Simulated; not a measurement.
Correlation energies from several functionals, in hartree. Species: Ba2+ [Xe]; Tl3+ [Xe] 4f14 5d10; Fr4+ [Hg] 6p3. Calculated with a radial shooting solver on a logarithmic mesh with Libxc functionals: non-relativistic Kohn-Sham, PBE, spin-polarised, spherical densities, point nucleus. Every spin shell is full or empty, so the densities are truly spherical. Functionals are evaluated on that one density, not self-consistently.

| functional | Ba2+ | Tl3+ | Fr4+ |
|---|---|---|---|
| PW92 | -5.2977 | -8.3075 | -8.8839 |
| PZ | -5.2984 | -8.3143 | -8.8909 |
| PBEsol | -3.3623 | -5.4704 | -5.8445 |
| P86 | -3.3760 | -5.4887 | -5.8721 |
| AM05 | -4.9445 | -7.8356 | -8.3879 |
| OP (B88) | -2.7200 | -4.2396 | -4.4850 |
| revTPSS | -3.0123 | -4.9296 | -5.2604 |
| r2SCAN | -2.9846 | -4.9172 | -5.2707 |

Run times: 3 timed runs behind this needed 0.31 to 0.44 s of wall time each, on one thread (processor not recorded).
